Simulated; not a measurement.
All-electron atom: Hs+ in [Rn] 5f14 6d5 7s2. Calculated with a radial shooting solver on a logarithmic mesh with Libxc functionals: scalar-relativistic Kohn-Sham, r2SCAN, spin-polarised, spherical densities, finite nucleus; open shells are filled with parallel spins first (spin-orbit coupling, left out, can overturn this in heavy ions); meta-GGA in the generalised Kohn-Sham scheme; Fermi nuclear charge, rms radius 5.97 fm (estimated from 0.836 A^(1/3) + 0.57 fm); hard spherical wall at 7 bohr.

Radial electron density D(r) = 4 pi r^2 rho(r):

```
   r/bohr * D(r) (the largest magnitude, 222, reaches the edge; | marks zero)
0.0005432 |      *
0.0007361 |         *
0.0009977 |            *
 0.001363 |                 *
 0.001847 |                       *
 0.002503 |                             *
 0.003393 |                                   *
 0.004598 |                                       *
 0.006232 |                                        *
 0.008514 |                                      *
  0.01154 |                                   *
  0.01564 |                                   *
  0.02119 |                                           *
  0.02872 |                                                     *
  0.03893 |                                                    *
  0.05276 |                                            *
  0.07207 |                                               *
  0.09768 |                                                      *
   0.1324 |                                          *
   0.1794 |                                     *
   0.2431 |                                         *
   0.3295 |                       *
   0.4502 |               *
   0.6101 |               *
   0.8269 |        *
    1.121 |    *
    1.519 |  *
    2.058 |*
    2.812 *
    3.811 *
    5.165 *
```

D(r) has 5 maxima, at r = 0.00585, 0.0329, 0.0954, 0.226, 0.524 bohr, and minima at 0.0131, 0.0585, 0.163, 0.436 bohr, inside which lie 1.79, 10.57, 30.21, 62.83 electrons.

Cost: the run behind this took 0.43 s on one thread (processor not recorded).
